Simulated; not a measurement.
Intended: propyne (C3H4), singlet, at a GFN2-xTB geometry, MP2/3-21G.

The program was given this input:
Input:
```yaml
crystal:
  periodic: [false, false, false]
  atoms:
    - {symbol: C, position_ang: [0.00251601, -0.00427449, 0.21384286]}
    - {symbol: C, position_ang: [-0.01028846, -0.01351722, 1.40987627]}
    - {symbol: C, position_ang: [0.00901665, 0.01179166, -1.23156806]}
    - {symbol: H, position_ang: [-0.03481017, -0.01436157, 2.45813969]}
    - {symbol: H, position_ang: [-0.01568984, 1.04063331, -1.59024389]}
    - {symbol: H, position_ang: [0.90833899, -0.47377787, -1.60942938]}
    - {symbol: H, position_ang: [-0.86530420, -0.51649354, -1.61137288]}
basis:
  gaussian:
    orbitals: 3-21G.json
magnetization: {spin_polarized: true, initial_magnetization: 2}
correlation: {method: mp2}
```
The basis file holds 3-21G in the JSON format of the Basis Set Exchange.

What the program printed (banner, timings and long lists left out):

```
Functional definition: HF
469 factors; integrals over basis functions are off by at most 9.9e-4 eV
mean field evaluation 1: about -3127.1366 eV, gradient 1.4e1 eV
mean field evaluation 2: about -3127.4656 eV, gradient 1.4e1 eV
mean field evaluation 4: about -3129.1269 eV, gradient 1.8e0 eV
mean field evaluation 8: about -3129.1766 eV, gradient 5.5e-4 eV
mean field evaluation 16: about -3129.1766 eV, gradient 7.1e-4 eV
mean field evaluation 32: about -3130.0324 eV, gradient 4.4e-3 eV
mean field evaluation 64: about -3130.0310 eV, gradient 8.8e-2 eV
mean field evaluation 96: about -3130.0311 eV, gradient 4.4e-2 eV
mean field evaluation 128: about -3130.0331 eV, gradient 2.8e-3 eV
mean field evaluation 160: about -3130.0314 eV, gradient 4.5e-1 eV
mean field evaluation 192: about -3129.9906 eV, gradient 1.1e0 eV
mean field -3130.03331217 eV, -115.0266026096 hartree, gradient 9.0e-11 eV, S^2 2.017861; 13 other end points of the search recorded, 0 dependent functions left out
3 core orbitals not correlated
reference -3130.03331217 eV, -115.0266026096 hartree; 9, 7 occupied and 23, 25 virtual orbitals, 469 factors
second order -5.80447436 eV of doubles, -0.00000000 eV of singles
Total energy: -3135.83778653 eV, -115.2399131077 hartree
```

Problem. Find the mistake and give the fix.

Solution. 2 unpaired electrons were typed, another state of the same parity. The run ends without an error, but with the wrong result: -115.23991 Eh against -115.49370 Eh for the correct input (159.3 kcal/mol). Signs: <S^2> 2.02 in place of 0.00. Mend: 0.
```diff
     orbitals: 3-21G.json
-magnetization: {spin_polarized: true, initial_magnetization: 2}
+magnetization: {spin_polarized: false}
 correlation: {method: mp2}
```
